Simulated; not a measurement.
## Nudged elastic band run: ClH₅InNOSi

Input file:

```yaml
crystal:
  periodic: [false, false, false]
  atoms:
    - { symbol: "N", position_ang: [-1.498935, 1.711856, 1.770105] }
    - { symbol: In, position_ang: [-0.061049, 0.996672, 0.559536] }
    - { symbol: Cl, position_ang: [1.792777, 2.259314, -0.104849] }
    - { symbol: O, position_ang: [-0.24969, -0.774476, -0.311727] }
    - { symbol: Si, position_ang: [0.613582, -1.68087, -1.393179] }
    - { symbol: H, position_ang: [-1.197106, 2.426688, 2.427417] }
    - { symbol: H, position_ang: [-2.037524, 1.005079, 2.265211] }
    - { symbol: H, position_ang: [-0.189064, -2.890428, -1.747456] }
    - { symbol: H, position_ang: [1.919784, -2.133221, -0.814978] }
    - { symbol: H, position_ang: [0.907235, -0.920603, -2.650061] }
basis:
  gaussian: { orbitals: def2-SVP }
hamiltonian:
  xc: pbe0
  dispersion: d4
neb:
  order_check: false
  images: 5
  f_tol: 0.2
  max_iterations: 60
  final_atoms:
    - { symbol: "N", position_ang: [-1.18787921, 0.79047461, 1.53539588] }
    - { symbol: In, position_ang: [0.32065862, 0.59345728, 0.17147363] }
    - { symbol: Cl, position_ang: [1.43855611, 2.366509, -0.87056919] }
    - { symbol: O, position_ang: [-0.54722238, -0.71877788, -1.40024239] }
    - { symbol: Si, position_ang: [0.80717441, -1.91338556, -1.08027395] }
    - { symbol: H, position_ang: [-1.35289865, 1.7657817, 1.78162115] }
    - { symbol: H, position_ang: [-0.98230093, 0.29913977, 2.40486823] }
    - { symbol: H, position_ang: [-1.43252691, -1.05880176, -1.22041905] }
    - { symbol: H, position_ang: [1.11837138, -1.1479805, 0.41847474] }
    - { symbol: H, position_ang: [1.81807756, -0.97640565, -1.74031005] }
  initial_path:
    images:
      - { positions_ang: [[-1.498935, 1.711856, 1.770105], [-0.061049, 0.996672, 0.559536], [1.792777, 2.259314, -0.104849], [-0.24969, -0.774476, -0.311727], [0.613582, -1.68087, -1.393179], [-1.197106, 2.426688, 2.427417], [-2.037524, 1.005079, 2.265211], [-0.189064, -2.890428, -1.747456], [1.919784, -2.133221, -0.814978], [0.907235, -0.920603, -2.650061]] }
      - { positions_ang: [[-1.50976883, 1.65867637, 1.71990076], [-0.02357449, 0.99870295, 0.51664385], [1.80867622, 2.26218335, -0.14638943], [-0.21715654, -0.77459221, -0.33706912], [0.62376573, -1.69410526, -1.40501599], [-1.19933583, 2.30063023, 2.43301329], [-2.02513353, 0.90544556, 2.15528534], [-0.28883332, -2.55883689, -1.45872767], [1.91408213, -2.14996975, -0.8178815], [0.91728847, -0.94812336, -2.65974053]] }
      - { positions_ang: [[-1.52060266, 1.60549675, 1.66969652], [0.01390003, 1.00073389, 0.47375169], [1.82457544, 2.26505271, -0.18792986], [-0.18462309, -0.77470842, -0.36241125], [0.63394945, -1.70734052, -1.41685297], [-1.20156567, 2.17457246, 2.43860958], [-2.01274305, 0.80581213, 2.04535968], [-0.38860265, -2.22724579, -1.16999933], [1.90838026, -2.1667185, -0.820785], [0.92734194, -0.97564372, -2.66942006]] }
      - { positions_ang: [[-1.5314365, 1.55231712, 1.61949228], [0.05137454, 1.00276484, 0.43085954], [1.84047466, 2.26792206, -0.22947029], [-0.15208963, -0.77482462, -0.38775337], [0.64413318, -1.72057578, -1.42868996], [-1.2037955, 2.04851469, 2.44420588], [-2.00035258, 0.70617869, 1.93543402], [-0.48837197, -1.89565468, -0.881271], [1.90267839, -2.18346725, -0.8236885], [0.93739541, -1.00316407, -2.6790996]] }
      - { positions_ang: [[-1.4169174, 1.29836962, 1.59146015], [0.1411359, 0.86632899, 0.34439757], [1.70650181, 2.30078437, -0.44316992], [-0.28380055, -0.75614238, -0.72524971], [0.69848026, -1.78484571, -1.31255129], [-1.25349655, 1.95427036, 2.2233443], [-1.66100203, 0.57049905, 2.09191209], [-0.80309028, -1.61670371, -0.99432035], [1.64124272, -1.838305, -0.40963408], [1.23095613, -0.9942446, -2.36616975]] }
      - { positions_ang: [[-1.3023983, 1.04442212, 1.56342802], [0.23089726, 0.72989313, 0.2579356], [1.57252896, 2.33364668, -0.65686956], [-0.41551147, -0.73746013, -1.06274605], [0.75282733, -1.84911564, -1.19641262], [-1.3031976, 1.86002603, 2.00248272], [-1.32165148, 0.43481941, 2.24839016], [-1.1178086, -1.33775274, -1.1073697], [1.37980705, -1.49314275, 0.00442033], [1.52451685, -0.98532512, -2.0532399]] }
      - { positions_ang: [[-1.18787921, 0.79047461, 1.53539588], [0.32065862, 0.59345728, 0.17147363], [1.43855611, 2.366509, -0.87056919], [-0.54722238, -0.71877788, -1.40024239], [0.80717441, -1.91338556, -1.08027395], [-1.35289865, 1.7657817, 1.78162115], [-0.98230093, 0.29913977, 2.40486823], [-1.43252691, -1.05880176, -1.22041905], [1.11837138, -1.1479805, 0.41847474], [1.81807756, -0.97640565, -1.74031005]] }
```

Command:

```bash
$ dft run input.yaml --threads 2 --pin off --max-ram 3072MiB --backend cpu --events-out ev --progress --plain --runs-dir out
```

Output, in part (warnings, iteration lines, the closing report on the highest movable image, with atoms numbered from 0):

```
NEB end point (image 0): max|allowed force component| = 5.981e-3 eV/Å (the criterion of neb.relax_end_points is 4.000e-2)
NEB end point (image 6): max|allowed force component| = 1.358e-2 eV/Å (the criterion of neb.relax_end_points is 4.000e-2)
NEB iter   1: max|band force component| = 1.035e1 eV/Å  barrier→ = 5.9713 eV  barrier← = 4.6643 eV  Δτ_max = 0.1961 Å  (191 SCF iters)
NEB iter   2: max|band force component| = 4.348e0 eV/Å  barrier→ = 3.9376 eV  barrier← = 2.6307 eV  Δτ_max = 0.1969 Å  (156 SCF iters)
NEB iter   3: max|band force component| = 2.013e0 eV/Å  barrier→ = 3.2065 eV  barrier← = 1.8995 eV  Δτ_max = 0.2000 Å  (157 SCF iters)
NEB iter   4: max|band force component| = 1.367e0 eV/Å  barrier→ = 2.5395 eV  barrier← = 1.2326 eV  Δτ_max = 0.2000 Å  (161 SCF iters)
NEB iter   5: max|band force component| = 2.880e0 eV/Å  barrier→ = 2.9618 eV  barrier← = 1.6549 eV  Δτ_max = 0.1028 Å  (155 SCF iters)
NEB iter   6: max|band force component| = 9.051e-1 eV/Å  barrier→ = 2.9540 eV  barrier← = 1.6470 eV  Δτ_max = 0.2000 Å  (156 SCF iters)
NEB iter   7: max|band force component| = 1.028e0 eV/Å  barrier→ = 2.2865 eV  barrier← = 0.9796 eV  Δτ_max = 0.0997 Å  (155 SCF iters)
NEB iter   8: max|band force component| = 8.699e-1 eV/Å  barrier→ = 2.1805 eV  barrier← = 0.8735 eV  Δτ_max = 0.1004 Å  (155 SCF iters)
NEB iter   9: max|band force component| = 8.023e-1 eV/Å  barrier→ = 2.1669 eV  barrier← = 0.8599 eV  CI = image 4  Δτ_max = 0.1968 Å  (156 SCF iters)
NEB iter  10: max|band force component| = 1.221e0 eV/Å  barrier→ = 2.5569 eV  barrier← = 1.2499 eV  CI = image 4  Δτ_max = 0.1000 Å  (150 SCF iters)
NEB iter  11: max|band force component| = 1.346e0 eV/Å  barrier→ = 2.6193 eV  barrier← = 1.3124 eV  CI = image 4  Δτ_max = 0.2000 Å  (155 SCF iters)
NEB iter  12: max|band force component| = 1.517e0 eV/Å  barrier→ = 2.6659 eV  barrier← = 1.3590 eV  CI = image 4  Δτ_max = 0.1988 Å  (154 SCF iters)
NEB iter  13: max|band force component| = 1.463e0 eV/Å  barrier→ = 2.9760 eV  barrier← = 1.6691 eV  CI = image 4  Δτ_max = 0.1983 Å  (144 SCF iters)
NEB iter  14: max|band force component| = 6.350e-1 eV/Å  barrier→ = 3.2970 eV  barrier← = 1.9901 eV  CI = image 4  Δτ_max = 0.1984 Å  (146 SCF iters)
NEB iter  15: max|band force component| = 1.064e0 eV/Å  barrier→ = 3.3151 eV  barrier← = 2.0081 eV  CI = image 4  Δτ_max = 0.0995 Å  (156 SCF iters)
NEB iter  16: max|band force component| = 6.629e-1 eV/Å  barrier→ = 3.2583 eV  barrier← = 1.9513 eV  CI = image 4  Δτ_max = 0.1993 Å  (149 SCF iters)
NEB iter  17: max|band force component| = 3.626e-1 eV/Å  barrier→ = 3.2156 eV  barrier← = 1.9087 eV  CI = image 4  Δτ_max = 0.1674 Å  (157 SCF iters)
NEB iter  18: max|band force component| = 2.705e-1 eV/Å  barrier→ = 3.1897 eV  barrier← = 1.8827 eV  CI = image 4  Δτ_max = 0.0835 Å  (149 SCF iters)
NEB iter  19: max|band force component| = 3.241e-1 eV/Å  barrier→ = 3.1770 eV  barrier← = 1.8701 eV  CI = image 4  Δτ_max = 0.0418 Å  (153 SCF iters)
NEB iter  20: max|band force component| = 1.895e-1 eV/Å  barrier→ = 3.1713 eV  barrier← = 1.8643 eV  CI = image 4  Δτ_max = 0.0000 Å  (293 SCF iters)
Total energy: -29171.57024697 eV, -1072.0354333758 hartree
Atom 0 at    -1.368943     1.315787     1.774787 Å, force     0.019932     0.033771    -0.005197 eV/Å
Atom 1 at    -0.235299     1.089576     0.122691 Å, force     0.044702     0.012788     0.023203 eV/Å
Atom 2 at     1.561628     2.489114    -0.409996 Å, force    -0.024990     0.015262    -0.006472 eV/Å
Atom 3 at    -0.439641    -0.445776    -1.203547 Å, force    -0.233447    -0.059366     0.105354 eV/Å
Atom 4 at     0.731640    -1.857091    -1.260140 Å, force     0.181856    -0.151065    -0.125285 eV/Å
Atom 5 at    -0.888792     1.806627     2.528561 Å, force    -0.096337    -0.079621    -0.023822 eV/Å
Atom 6 at    -1.799618     0.464190     2.131959 Å, force     0.050633     0.083526     0.003024 eV/Å
Atom 7 at    -0.866035    -1.610250    -1.046123 Å, force     0.027511     0.202495    -0.001073 eV/Å
Atom 8 at     1.715906    -1.555490    -0.154177 Å, force     0.027831    -0.050420     0.079883 eV/Å
Atom 9 at     1.589165    -1.696677    -2.483996 Å, force     0.002310    -0.007370    -0.049615 eV/Å
Dipole moment:    -0.369314     0.042100     0.590878 e Å
```

The forces met the threshold. The threshold of 0.2 eV/Å is loose, so the images may lie well off the minimum-energy path. Neighbouring images differ by up to 2.7 eV, so the band resolves the path poorly. The order of the stationary point at the top wasn't checked. The orbitals stay closed-shell, which can raise the energy where a bond breaks towards radicals; this wasn't checked here.

Final band (atoms are numbered from 1 in the order of the input):

```csv
image,path coordinate (Å),energy (eV),Si5–H8 (Å),In2–Si5 (Å),In2–H9 (Å)
0,0.00,0.00,1.49,3.38,3.95
1,0.94,0.01,1.49,3.41,3.87
2,1.88,0.05,1.49,3.37,3.62
3,2.83,0.49,1.48,3.19,3.33
4,3.77,3.17,1.63,3.40,3.30
5,5.15,1.52,2.33,2.99,2.04
6,6.53,1.31,2.40,2.84,1.93
```

Time of the run: 3.9 min on 2 threads of INTEL(R) XEON(R) PLATINUM 8581C CPU @ 2.30GHz (Emerald Rapids), with other jobs on the host, peak memory 0.32 GiB.
